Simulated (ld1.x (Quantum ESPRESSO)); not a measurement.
**americium: excitation energies, all-electron against TM**

| Property | Result |
| --- | --- |
| Element | Am |
| Generator | ld1.x (Quantum ESPRESSO) 7.5 |
| Type | norm-conserving Troullier–Martins (Kleinman–Bylander form) |
| Functional | PBEsol |
| Relativity | scalar-relativistic |
| Frozen core | [Xe] 4f14 5d10 6s2 |
| Valence charge | 15 |
| Reference configuration | 5f7 6p6 6d0 7s2 7p0 |
| Partial waves | 6p (bound): rc 3.00 bohr; 6d (bound, empty): rc 2.80 bohr; 5f (bound): rc 1.60 bohr; 7s (bound): rc 3.05 bohr |
| Local potential | the s channel |
| Core correction | none |

Energies are relative to the spin-unpolarised reference configuration 5f7 6p6 6d0 7s2 7p0; without spin polarisation the order of configurations can differ from experiment.

(1) Give the all-electron excitation energy and the error of the potential for: 5f7 6p6 6d0 7s1 7p0; 5f7 6p6 6d0 7s0 7p0; 5f6 6p6 6d0 7s0 7p0; 5f5 6p6 6d0 7s0 7p0; 5f7 6p6 6d0 7s0 7p1; 5f7 6p6 6d0 7s0 7p2; 5f7 6p6 6d1 7s0 7p0.

Levels in the configuration 5f7 6p6 6d0 7s0 7p0:

| level | all-electron (eV) | pseudo (eV) |
| --- | --- | --- |
| 5f | -16.071 | -15.926 |
| 6p | -36.519 | -36.443 |

## Answers

(1)

| valence configuration | charge | ΔE all-electron (eV) | error AE − PS (meV) |
| --- | --- | --- | --- |
| 5f7 6p6 6d0 7s1 7p0 | +1 | 6.418 | -8.8 |
| 5f7 6p6 6d0 7s0 7p0 | +2 | 18.218 | -37 |
| 5f6 6p6 6d0 7s0 7p0 | +3 | 40.935 | -196 |
| 5f5 6p6 6d0 7s0 7p0 | +4 | 78.001 | -1045 |
| 5f7 6p6 6d0 7s0 7p1 | +1 | 10.441 | -387 |
| 5f7 6p6 6d0 7s0 7p2 | 0 | 6.417 | -503 |
| 5f7 6p6 6d1 7s0 7p0 | +1 | 8.770 | -29 |

ld1.x printed “convergence not achieved” for 1 of the counted tests; its residual had stalled under 1e-8, short of the target of 1e-14.

Timing: the run behind this took 3.6 s on one thread (processor not recorded).
